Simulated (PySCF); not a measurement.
Molecule: SMILES [Cl][Zn-2]([Cl])([Cl])[Cl], [Cl4Zn]2-.

Molfile (atoms numbered from 1):
```
Cl4Zn
     RDKit          3D

  5  4  0  0  0  0  0  0  0  0999 V2000
   -1.8720   -0.3709   -1.3396 Cl  0  0  0  0  0  0  0  0  0  0  0  0
    0.0187   -0.0199   -0.0191 Zn  0  0  0  0  0  4  0  0  0  0  0  0
    0.0413    2.1938    0.7192 Cl  0  0  0  0  0  0  0  0  0  0  0  0
    1.9543   -0.4194   -1.2561 Cl  0  0  0  0  0  0  0  0  0  0  0  0
   -0.0502   -1.4884    1.7991 Cl  0  0  0  0  0  0  0  0  0  0  0  0
  1  2  1  0
  2  3  1  0
  2  4  1  0
  2  5  1  0
M  CHG  1   2  -2
M  END
```

Geometry PBE0-D3(BJ)/def2-SVP throughout; GIAO in PySCF 2.14.0 with density-fitted response routines, gas phase, one conformer, non-relativistic; equivalent atoms averaged; basis pcSseg-2.

Q: How do the absolute shieldings σ depend on the functional? (ppm; last column core-seconds on shared hosts with different chips, so compare them loosely)

A: 
```
functional                    kind  Cl1/Cl3/Cl4/Cl5     Zn2  core-s
        HF            Hartree–Fock           1095.0  1801.4      20
       LDA                     LDA            995.6  1455.0      25
       PBE                     GGA           1015.4  1504.5      29
      BLYP                     GGA           1008.8  1507.3      29
      BP86                     GGA           1011.9  1499.2      29
      OPBE                     GGA           1039.9  1576.7      28
       KT2                     GGA           1018.4  1536.0      27
       KT3                     GGA           1033.9  1593.0      27
     B97-D                     GGA           1022.1  1564.2      28
     B3LYP           global hybrid           1033.7  1579.9      27
      PBE0           global hybrid           1045.0  1596.8      28
  mPW1PW91           global hybrid           1044.7  1597.1      28
      WP04           global hybrid           1042.5  1683.0      42
     B97-2           global hybrid           1046.3  1618.4      39
 BHandHLYP           global hybrid           1062.0  1673.8      38
 CAM-B3LYP  range-separated hybrid           1047.0  1594.2      57
   wB97X-D  range-separated hybrid           1049.3  1598.1      37
   LC-wPBE  range-separated hybrid           1065.6  1594.5      74
```

Q: Which nucleus moves most, in ppm?

A: Zn2 (Zn bonded to 4 Cl): from 1455.0 ppm with LDA to 1801.4 ppm with HF. The smallest spread is 99.4 ppm, at Cl1/Cl3/Cl4/Cl5.

Hardware for the timed runs behind this: one thread of Arm Neoverse V1 (where recorded). Some machines were shared with other jobs.
